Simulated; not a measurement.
Program: an electronic-structure code. Geometries: PBE0-D4/def2-TZVP. ΔE: electronic, gas phase. CCSD(T)/CBS adds triple-zeta CCSD(T) − MP2 to the extrapolated MP2 energy (def2 sets, frozen cores). Functionals use def2-TZVPP. B3LYP here is the variant with VWN-RPA as its local correlation; programs differ in this. def2 core potentials past Kr. For Sn outer-core shells are correlated without core-valence functions, which leaves a few kJ/mol of doubt a bond. Each species was taken in one conformer, which may not be the lowest.

`FB([SiH3])C[SiH3]` + `C[CH2][SnH3]` → `FBC[SiH3]` + `C[CH]([SiH3])[SnH3]`  (redistribution)

| level | ΔE (kJ/mol) | difference from CCSD(T)/CBS |
| --- | --- | --- |
| PBE-D4 | -12.0 | 14.8 |
| r2SCAN-D4 | -18.6 | 8.2 |
| PBE0-D4 | -16.5 | 10.3 |
| B3LYP-D4 | -19.3 | 7.5 |
| ωB97X-V | -20.5 | 6.3 |
| ωB97M-V | -25.5 | 1.3 |
| B2PLYP | -22.1 | 4.7 |
| PBE | -9.4 | 17.4 |
| r2SCAN | -18.2 | 8.6 |
| PBE0 | -14.4 | 12.4 |
| B3LYP | -15.1 | 11.7 |
| HF/def2-TZVPP | -24.2 | 2.6 |
| MP2/def2-TZVPP | -33.8 | -7.0 |
| SCS-MP2/def2-TZVPP | -31.2 | -4.4 |
| CCSD/def2-TZVPP | -24.1 | 2.7 |
| CCSD(T)/def2-TZVPP | -24.5 | 2.3 |
| HF/def2-QZVPP | -25.0 | 1.8 |
| MP2/def2-QZVPP | -35.5 | -8.7 |
| SCS-MP2/def2-QZVPP | -32.6 | -5.8 |
| HF/CBS(def2) | -25.1 | 1.7 |
| MP2/CBS(def2) | -36.1 | -9.3 |
| CCSD/CBS(def2) | -26.4 | 0.4 |
| CCSD(T)/CBS | -26.8 | 0 |

Largest T1 diagnostic among the species: 0.013.

From PBE to PBE0 (25 % exact exchange), in def2-TZVPP and without D4, ΔE moves by −5.0 kJ/mol. The D4 term adds −4.2 kJ/mol with B3LYP and −2.1 kJ/mol with PBE0; it sums over pairs of atoms, weighted by their polarisabilities, and B3LYP, whose exchange is more repulsive, gets the larger term.

CCSD(T)/CBS has its own doubt, a few kJ/mol and more with outer-core shells, so smaller differences from it don't rank the levels.

Wall times of runs on species here (10 to 14 atoms): PBE0-D4/def2-TZVPP single point (4 runs), 1.6 to 4.4 s each on 2 to 4 threads, plus one NVIDIA H100 GPU for one of the runs; PBE0-D4/def2-TZVP vibrational analysis (3 runs), 83 s to 3.5 min each on 2 to 4 threads. They ran on various AMD EPYC and Arm Neoverse processors. The hosts and some GPUs were shared, so the times are rough. The program was a development build.
